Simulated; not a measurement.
Input (r2SCAN/def2-TZVPD):

Input:
```yaml
crystal:
  periodic: [false, false, false]
  atoms:
    - {symbol: Bi, position_ang: [-0.25936826, -0.14047736, 0.35475257]}
    - {symbol: Cl, position_ang: [-0.27877501, 1.98066989, -0.88423080]}
    - {symbol: Cl, position_ang: [1.54510241, -1.29480986, -0.84779644]}
basis:
  gaussian:
    orbitals: def2-TZVPD
hamiltonian:
  xc: {name: r2SCAN}
magnetization: {spin_polarized: true, initial_magnetization: 1}
output: {forces: true}
```

Output:

```
Functional definition: r2SCAN
integrals: 0.08 GiB planned
933 factors; their error is unknown
mean field: 0.64 GiB planned
mean field evaluation 1: about -30888.4492 eV, gradient 1.6e1 eV
mean field evaluation 2: about -30881.1353 eV, gradient 4.0e1 eV
mean field evaluation 4: about -30890.0471 eV, gradient 1.4e0 eV
mean field evaluation 8: about -30890.0447 eV, gradient 3.3e-2 eV
mean field evaluation 16: about -30890.0447 eV, gradient 2.6e-5 eV
mean field -30890.04467313 eV, -1135.1882037132 hartree, gradient 2.8e-5 eV, S^2 0.754584; 0 other end points of the search recorded, 0 dependent functions left out
the calculation of the forces begins
reference -30890.04470512 eV, -1135.1882048889 hartree; 29, 28 occupied and 119, 120 virtual orbitals, 933 factors
Total energy: -30890.04470512 eV, -1135.1882048889 hartree
Atom 0 at    -0.259368    -0.140477     0.354753 Å, force     0.143745     0.077854    -0.196608 eV/Å
Atom 1 at    -0.278775     1.980670    -0.884231 Å, force     0.011227    -0.188165     0.099964 eV/Å
Atom 2 at     1.545102    -1.294810    -0.847796 Å, force    -0.154972     0.110311     0.096644 eV/Å
Dipole moment:    -0.424134    -0.229717     0.580112 e Å
```

It need not be the lowest isomer of its formula.
